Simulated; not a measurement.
`[F][Ge]([Cl])([Cl])[I]` + `CC(C)(C)N` → `CC(C)(C)[NH][Ge]([F])([Cl])[Cl]` + HI  (ligand exchange at a Ge–I bond)

Isolated molecules relaxed with PBE0-D4/def2-TZVP; ΔE leaves out vibrations. CCSD(T)/CBS adds triple-zeta CCSD(T) − MP2 to the extrapolated MP2 energy (def2 sets, frozen cores). Functionals use def2-TZVPP. B3LYP here is the variant with VWN-RPA as its local correlation; programs differ in this. def2 core potentials past Kr. For Ge, I outer-core shells are correlated without core-valence functions, which leaves a few kJ/mol of doubt a bond. Scalar relativity is left out up to krypton. Each species was taken in one conformer, which may not be the lowest.

Task: Is it downhill or uphill in electronic energy at CCSD(T)/CBS, and by how much? (Estimate.)

Result: Computed: Uphill: ΔE = +42.1 kJ/mol.

Task: What do these levels give: B3LYP-D4, r2SCANh-D4, revPBE, r2SCAN, PBE0, CCSD(T)/def2-SVP? (Estimate.)

Result: the program gave: B3LYP-D4 46.7, r2SCANh-D4 47.5, revPBE 67.4, r2SCAN 51.3, PBE0 57.3, CCSD(T)/def2-SVP 24.2 kJ/mol.

Largest T1 diagnostic among the species: 0.010.

From BLYP to BHLYP (50 % exact exchange), in def2-TZVPP and without D4, ΔE moves by −9.6 kJ/mol. Leaving LDA and LC-ωPBE aside and taking each functional with its dispersion term where it has one, the values, not all of them listed here, spread over 13.7 kJ/mol, from CAM-B3LYP-D4 to PBE-D4. LDA lies −19.0 kJ/mol from PBE without D4. The D4 term adds −11.3 kJ/mol with B3LYP and −7.3 kJ/mol with PBE0; it sums over pairs of atoms, weighted by their polarisabilities, and B3LYP, whose exchange is more repulsive, gets the larger term.

Wall times of runs on species here (2 to 19 atoms): CCSD(T)/def2-SVP single point (4 runs), 0.35 to 10 s each on 2 to 6 threads, plus one NVIDIA H100 GPU for 2 of the runs; PBE0-D4/def2-TZVP vibrational analysis (3 runs), 3.6 s to 5.1 min each on 2 to 4 threads, plus one NVIDIA H100 GPU for one of the runs. The processor was AMD EPYC 7R13 (where recorded). Some hosts and some GPUs were shared, so the times are rough. The program was a development build.
